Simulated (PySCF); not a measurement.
Species: Al3N3 cluster started as a six-membered ring, charge 0, multiplicity 1, gas phase. Level: ωB97X-D3(BJ)/def2-SVP // PBE0-D3(BJ)/def2-SVP (PySCF). The multiplicity was assumed; other spin states weren't computed. The geometry has D3h symmetry (within 0.05 Å) and had no frequency check at the DFT level, so a distortion to lower symmetry isn't ruled out. 1 Ha = 27.2114 eV.

Relaxed geometry of the parent:
```xyz
6

Al     1.4793    -0.0008     0.0014
N      0.9681     1.6747     0.0011
Al    -0.7390     1.2815    -0.0005
N     -1.9344     0.0010    -0.0018
Al    -0.7403    -1.2807    -0.0009
N      0.9663    -1.6758     0.0007
```

| state (all at the geometry of the parent) | total energy (Ha) |
|---|---|
| parent, N electrons | -891.24339 |
| N − 1 electrons | -890.92538 |
| N + 1 electrons | -891.30172 |

The lowest singlet excitation (Tamm–Dancoff, same level and geometry) is 2.49 eV; the HOMO lies at -9.00 eV against the vacuum level. Excitations are Tamm–Dancoff values on a coarser integration grid. The basis has no diffuse functions, so Rydberg states are missing or too high.

Question: Work out the vertical ionisation energy, the vertical electron affinity and the fundamental gap. How much is the lowest singlet exciton bound, and how far is −ε(HOMO) from the ionisation energy?

Answer: IE = E(N − 1) − E(N) = 0.31801 Ha = 8.65 eV. EA = E(N) − E(N + 1) = 0.05833 Ha = 1.59 eV. Both are measured against an electron at rest far away. Fundamental gap IE − EA = 7.06 eV. The basis has no diffuse functions, which puts the anion too high, so the affinity is too small and the gap too large. Exciton binding = fundamental gap − S1 = 7.06 − 2.49 = 4.57 eV for the lone molecule; screening in a film lowers it. IE − (−ε(HOMO)) = 8.65 − 9.00 = -0.35 eV, which is zero for the exact functional.
